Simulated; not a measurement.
Reaction (redistribution): `CCBCC` + `N[CH2][Zn][F]` → `CCBCN` + `C[CH2][Zn][F]`

Gas-phase electronic energies from the program, PBE0-D4/def2-TZVP geometries. CCSD(T)/CBS is the MP2 limit (def2-TZVPP, def2-QZVPP) plus CCSD(T) − MP2 in def2-TZVPP, frozen cores. DFT in def2-TZVPP. Scalar relativity is left out up to krypton. Each species was taken in one conformer, which may not be the lowest.

```tsv
species	r2SCAN-D4 energy (Eh)
`CCBCC`	-183.83632
`N[CH2][Zn][F]`	-1974.49616
`CCBCN`	-199.87377
`C[CH2][Zn][F]`	-1958.46255
```

Problem. Work out ΔE.

Solution. ΔE = (-199.87377) + (-1958.46255) − (-183.83632) − (-1974.49616) = -0.00384 Eh = -10.1 kJ/mol. CCSD(T)/CBS gives -8.9 kJ/mol.

Largest T1 diagnostic among the species: 0.015.

In def2-TZVPP, CCSD(T) changes the Hartree–Fock value by −3.3 kJ/mol (the triples alone add −0.5 kJ/mol) and MP2 by −4.0 kJ/mol.

Wall times of runs on species here: CCSD(T)/def2-TZVPP single point (2 runs), 16 to 20 min each. They ran on 4 threads of AMD EPYC or Arm Neoverse V1. Shared hosts; development build.
